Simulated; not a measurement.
**Nudged elastic band run: NaB₁₆N₁₆**

Input:

```yaml
crystal:
  lattice:
    - [10.04, 0.0, 0.0]
    - [-5.02, 8.694895, 0.0]
    - [0.0, 0.0, 12.0]
  atoms:
    - { symbol: B, position: [0.00039001, 0.00066772, 0.07936346] }
    - { symbol: "N", position: [0.16700823, 0.08407147, 0.07944765] }
    - { symbol: B, position: [0.00039189, 0.25084413, 0.07931265] }
    - { symbol: "N", position: [0.16701473, 0.33408292, 0.0793847] }
    - { symbol: B, position: [0.00036828, 0.50080831, 0.07943234] }
    - { symbol: "N", position: [0.16700719, 0.58407824, 0.07944339] }
    - { symbol: B, position: [0.00035983, 0.75072384, 0.07946516] }
    - { symbol: "N", position: [0.16700672, 0.83407335, 0.07948134] }
    - { symbol: B, position: [0.25036273, 0.00071378, 0.07949002] }
    - { symbol: "N", position: [0.41700326, 0.0840705, 0.07950432] }
    - { symbol: B, position: [0.25038963, 0.25075233, 0.07941185] }
    - { symbol: "N", position: [0.41700711, 0.33407394, 0.07944083] }
    - { symbol: B, position: [0.25037546, 0.50080647, 0.07943104] }
    - { symbol: "N", position: [0.41700468, 0.58407684, 0.07945472] }
    - { symbol: B, position: [0.25034238, 0.75074933, 0.07949205] }
    - { symbol: "N", position: [0.41700268, 0.83407332, 0.07948012] }
    - { symbol: B, position: [0.50028471, 0.00071287, 0.07948901] }
    - { symbol: "N", position: [0.66699938, 0.08407153, 0.0794489] }
    - { symbol: B, position: [0.50033496, 0.25073474, 0.07948174] }
    - { symbol: "N", position: [0.66700296, 0.33407414, 0.07944003] }
    - { symbol: B, position: [0.50034101, 0.50074476, 0.07945772] }
    - { symbol: "N", position: [0.66700504, 0.58407375, 0.07944446] }
    - { symbol: B, position: [0.50029934, 0.75072292, 0.07946274] }
    - { symbol: "N", position: [0.66699771, 0.8340674, 0.07940549] }
    - { symbol: B, position: [0.75021536, 0.00066693, 0.07936116] }
    - { symbol: "N", position: [0.91700387, 0.08407127, 0.07951602] }
    - { symbol: B, position: [0.75029862, 0.2507538, 0.07941214] }
    - { symbol: "N", position: [0.91700469, 0.33408279, 0.0793899] }
    - { symbol: B, position: [0.75034018, 0.50074536, 0.07945874] }
    - { symbol: "N", position: [0.91700839, 0.58407694, 0.07945677] }
    - { symbol: B, position: [0.75032206, 0.75070645, 0.07941755] }
    - { symbol: "N", position: [0.91700619, 0.83406789, 0.07940911] }
    - { symbol: Na, position: [0.93784211, 0.13207236, 0.4095785], spin: 0.38 }
magnetization:
  spin_polarized: true
basis:
  ecutwfc: 420.0
kpoints:
  mp_grid: { grid: [1, 1, 1] }
hamiltonian:
  xc: pbe
scf:
  occupations: { method: gaussian, width: 0.05 }
  lower_state_search: "off"
neb:
  images: 5
  f_tol: 0.05
  initial_path: idpp
  max_iterations: 80
  final_atoms:
    - { symbol: B, position: [0.00021536, 0.00066693, 0.07936116] }
    - { symbol: "N", position: [0.16700387, 0.08407127, 0.07951602] }
    - { symbol: B, position: [0.00029862, 0.2507538, 0.07941214] }
    - { symbol: "N", position: [0.16700469, 0.33408279, 0.0793899] }
    - { symbol: B, position: [0.00034018, 0.50074536, 0.07945874] }
    - { symbol: "N", position: [0.16700839, 0.58407694, 0.07945677] }
    - { symbol: B, position: [0.00032206, 0.75070645, 0.07941755] }
    - { symbol: "N", position: [0.16700619, 0.83406789, 0.07940911] }
    - { symbol: B, position: [0.25039001, 0.00066772, 0.07936346] }
    - { symbol: "N", position: [0.41700823, 0.08407147, 0.07944765] }
    - { symbol: B, position: [0.25039189, 0.25084413, 0.07931265] }
    - { symbol: "N", position: [0.41701473, 0.33408292, 0.0793847] }
    - { symbol: B, position: [0.25036828, 0.50080831, 0.07943234] }
    - { symbol: "N", position: [0.41700719, 0.58407824, 0.07944339] }
    - { symbol: B, position: [0.25035983, 0.75072384, 0.07946516] }
    - { symbol: "N", position: [0.41700672, 0.83407335, 0.07948134] }
    - { symbol: B, position: [0.50036273, 0.00071378, 0.07949002] }
    - { symbol: "N", position: [0.66700326, 0.0840705, 0.07950432] }
    - { symbol: B, position: [0.50038963, 0.25075233, 0.07941185] }
    - { symbol: "N", position: [0.66700711, 0.33407394, 0.07944083] }
    - { symbol: B, position: [0.50037546, 0.50080647, 0.07943104] }
    - { symbol: "N", position: [0.66700468, 0.58407684, 0.07945472] }
    - { symbol: B, position: [0.50034238, 0.75074933, 0.07949205] }
    - { symbol: "N", position: [0.66700268, 0.83407332, 0.07948012] }
    - { symbol: B, position: [0.75028471, 0.00071287, 0.07948901] }
    - { symbol: "N", position: [0.91699938, 0.08407153, 0.0794489] }
    - { symbol: B, position: [0.75033496, 0.25073474, 0.07948174] }
    - { symbol: "N", position: [0.91700296, 0.33407414, 0.07944003] }
    - { symbol: B, position: [0.75034101, 0.50074476, 0.07945772] }
    - { symbol: "N", position: [0.91700504, 0.58407375, 0.07944446] }
    - { symbol: B, position: [0.75029934, 0.75072292, 0.07946274] }
    - { symbol: "N", position: [0.91699771, 0.8340674, 0.07940549] }
    - { symbol: Na, position: [1.18784211, 0.13207236, 0.4095785] }
  order_check: true
```

Command:

```bash
$ dft run input.yaml --threads 2 --pin off --max-ram 5120MiB --backend cpu --events-out ev --progress --plain --runs-dir out
```

Output, in part (warnings, iteration lines):

```
NEB end point (image 0): max|allowed force component| = 1.060e-3 eV/Å (the criterion of neb.relax_end_points is 1.000e-2)
NEB end point (image 6): max|allowed force component| = 1.062e-3 eV/Å (the criterion of neb.relax_end_points is 1.000e-2)
NEB iter   1: max|band force component| = 3.140e-1 eV/Å  barrier→ = 0.0081 eV  barrier← = 0.0081 eV  CI = image 3  Δτ_max = 0.0142 Å  (119 SCF iters)
NEB iter   2: max|band force component| = 1.269e-1 eV/Å  barrier→ = 0.0016 eV  barrier← = 0.0016 eV  CI = image 3  Δτ_max = 0.0060 Å  (34 SCF iters)
NEB iter   3: max|band force component| = 3.456e-2 eV/Å  barrier→ = 0.0003 eV  barrier← = 0.0003 eV  CI = image 3  CI's point: of a kind that is not told: the force calls were inconclusive, a negative curvature could not be distinguished from the path's own, the only one lies far off the path, or fixed occupations may fill a level only in part  Δτ_max = 0.0000 Å  (354 SCF iters)
```

The run converged. The top lies less than 8 meV above the higher end, about what the thresholds resolve: the motion is nearly free. By the program's own check the climbing image is of a kind that is not told: the force calls were inconclusive, a negative curvature could not be distinguished from the path's own, the only one lies far off the path, or fixed occupations may fill a level only in part (lowest curvatures found: -0.00 and 0.35 eV/Å²). Limits of this set-up: coarse k mesh, slab without dipole correction, a typed lattice constant that wasn't relaxed here.

Final band:

```csv
image,path coordinate (Å),energy (eV)
0,0.00,0.000
1,0.42,0.000
2,0.85,0.000
3,1.27,0.000
4,1.70,0.000
5,2.12,0.000
6,2.55,0.000
```

Time of the run: 4 min on 2 threads of AMD EPYC 9R45 96-Core Processor (Zen 5), with other jobs on the host, peak memory 2.3 GiB.
